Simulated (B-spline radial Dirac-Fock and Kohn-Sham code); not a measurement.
Level of theory: relaxed Dirac-Fock hole states (ΔSCF) with Breit and QED corrections and a finite nucleus; a B-spline atomic structure program. Free atoms and ions in their tabulated ground configurations, energies from the vacuum level.

Q: Order these levels by binding energy, lowest first.
A. Ca⁴⁺ 2s
B. In 3p3/2
C. Ba⁷⁺ 3d3/2
D. Sb³⁺ 3p3/2
E. Rn⁵⁺ 4d3/2
F. Au 4p1/2

A: A (511.3 eV), E (631.4 eV), F (655.7 eV), B (675.3 eV), D (809.0 eV), C (896.8 eV).

Values without a named source are computed, but for edge energies of neutral atoms, which are taken from tables.
